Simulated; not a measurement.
## Redistribution: CH3Br + C4H11N → CH5N + C4H9Br

Species: CH3Br (bromomethane) `CBr`, singlet; C4H11N (butylamine) `CCCCN`, singlet; CH5N (methylamine) `CN`, singlet; C4H9Br (1-bromobutane) `CCCCBr`, singlet. The partners trade Br for NH2; both sit on C, so the bond types are kept.

Shapes, held fixed at every level: PBE0-D4/def2-TZVP. Flexible molecules stand in one conformer, not always the lowest. Programs: an electronic-structure code. Electronic energies: no zero-point or thermal term.

(1) Estimate ΔE of this reaction.

## Answers

(1) The highest level, CCSD(T)/def2-TZVPP, gives ΔE = -2.9 kJ/mol; the levels span -4.4 to -1.9. That is about zero within the method's error. The column of differences is taken from that level and isn't an error. No measured value is set beside it here. Relativity is left out for Br unless named. Correlated rows may include outer-core shells of Br, which these sets cover unevenly.

```json
{"level": "B3LYP-D4/def2-TZVPP", "kind": "global hybrid", "ΔE (kJ/mol)": "-3.1", "less CCSD(T)/def2-TZVPP": "-0.2"}
{"level": "PBE0-D4/def2-TZVPP", "kind": "global hybrid", "ΔE (kJ/mol)": "-3.2", "less CCSD(T)/def2-TZVPP": "-0.3"}
{"level": "wB97M-V/def2-TZVPP", "kind": "range-separated hybrid", "ΔE (kJ/mol)": "-1.9", "less CCSD(T)/def2-TZVPP": "+1.0"}
{"level": "wB97X-V/def2-TZVPP", "kind": "range-separated hybrid", "ΔE (kJ/mol)": "-2.0", "less CCSD(T)/def2-TZVPP": "+0.9"}
{"level": "MP2/def2-TZVPP", "kind": "perturbation theory", "ΔE (kJ/mol)": "-4.4", "less CCSD(T)/def2-TZVPP": "-1.5"}
{"level": "CCSD/def2-TZVPP", "kind": "coupled cluster or CI", "ΔE (kJ/mol)": "-2.7", "less CCSD(T)/def2-TZVPP": "+0.2"}
{"level": "CCSD(T)/def2-TZVPP", "kind": "coupled cluster or CI", "ΔE (kJ/mol)": "-2.9", "less CCSD(T)/def2-TZVPP": "0.0"}
```

Run times: 23 timed runs behind this (inputs of 5 to 16 atoms) needed 1.1 s to 2.9 min of wall time each (median 6 s), on 2 to 4 threads of AMD EPYC 7R13 or Intel Xeon 6975P-C (where recorded), plus one NVIDIA H100 GPU for 6 of the runs. Some hosts and some GPUs were shared, and the program was a development build.
